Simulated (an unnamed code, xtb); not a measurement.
## Two structures of C3H7Zn+

Structure I: a singlet given by its coordinates. Structure II: a singlet given by its coordinates. Both are isolated ions in the gas phase, relaxed with PBE-D3(BJ)/def2-SVP.

I (Å):

```xyz
11

C    -0.4255   -1.4315    0.3306
C     0.1228    1.0626    0.3240
C     0.6157   -0.3667    0.5277
Zn   -1.3449   -0.9475   -1.4169
H     0.9091    1.8129    0.5330
H     0.9397   -0.4884    1.5950
H    -0.0761   -2.4725    0.1834
H     1.5195   -0.5739   -0.0803
H    -0.1728    1.2104   -0.7500
H    -0.7574    1.3011    0.9549
H    -1.3029   -1.3850    1.0093
```

Close contacts (Å): C1–C3 1.50, C1–Zn4 2.03, C2–C3 1.53, C1–H7 1.11, C1–H11 1.11, C2–H5 1.11, C2–H9 1.12, C2–H10 1.11, C3–H6 1.12, C3–H8 1.11.

II (Å):

```yaml
atoms:
  - { symbol: C, position_ang: [0.9502, 1.4456, 2.3010] }
  - { symbol: C, position_ang: [0.8713, 0.8710, 1.0643] }
  - { symbol: C, position_ang: [-0.0472, -2.4949, 3.4371] }
  - { symbol: Zn, position_ang: [0.3966, -0.8054, 2.6235] }
  - { symbol: H, position_ang: [0.0791, 1.9517, 2.7580] }
  - { symbol: H, position_ang: [1.9114, 1.5138, 2.8444] }
  - { symbol: H, position_ang: [1.7661, 0.4554, 0.5639] }
  - { symbol: H, position_ang: [-0.0663, 0.8932, 0.4775] }
  - { symbol: H, position_ang: [0.7646, -2.7806, 4.1339] }
  - { symbol: H, position_ang: [-0.1475, -3.2550, 2.6376] }
  - { symbol: H, position_ang: [-1.0042, -2.3887, 3.9838] }
```

Close contacts (Å): C1–C2 1.37, C1–Zn4 2.34, C2–Zn4 2.34, C3–Zn4 1.93, C1–H5 1.11, C1–H6 1.11, C2–H7 1.11, C2–H8 1.11, C3–H9 1.11, C3–H10 1.11, C3–H11 1.11.

Q: Estimate E(II) − E(I) at the level CCSD(T)/def2-SVP + ΔMP2/def2-TZVPP.

A: Calculated at CCSD(T)/def2-SVP + ΔMP2/def2-TZVPP: E(II) − E(I) = −23.1 kJ/mol, so structure II lies lower.

How the difference moves with the method:

```tsv
level	geometry	E(II) − E(I) (kJ/mol)	departure from the last row (kJ/mol)	job, with rough time for the two
PBE-D3(BJ)/def2-SVP	PBE-D3(BJ)/def2-SVP	+1.7	+24.8	optimisation, 23 s
HF/def2-SVP	PBE-D3(BJ)/def2-SVP	−31.3	−8.2	part of the CCSD(T) run
MP2/def2-SVP	PBE-D3(BJ)/def2-SVP	−19.4	+3.7	part of the CCSD(T) run
CCSD(T)/def2-SVP	PBE-D3(BJ)/def2-SVP	−18.0	+5.0	single point
CCSD(T)/def2-SVP + ΔMP2/def2-TZVPP	PBE-D3(BJ)/def2-SVP	−23.1		single point, 40 s
```

PBE-D3(BJ)/def2-SVP finds them nearly level. The largest departure from CCSD(T)/def2-SVP + ΔMP2/def2-TZVPP is that of PBE-D3(BJ)/def2-SVP, 24.8 kJ/mol. A small imaginary or near-zero mode remains, so no thermal terms are given. Levels run at GFN2-xTB geometries aren't shown. The last row adds to CCSD(T) the change of the MP2 difference between the two basis sets, here −5.0 kJ/mol.

The correlated steps freeze 8 core orbitals; the last core shell of Zn is correlated, in a basis made for valence electrons. Codes used: unnamed code; the last row on 2 threads of Intel(R) Xeon(R) Processor @ 2.70GHz on a shared host.
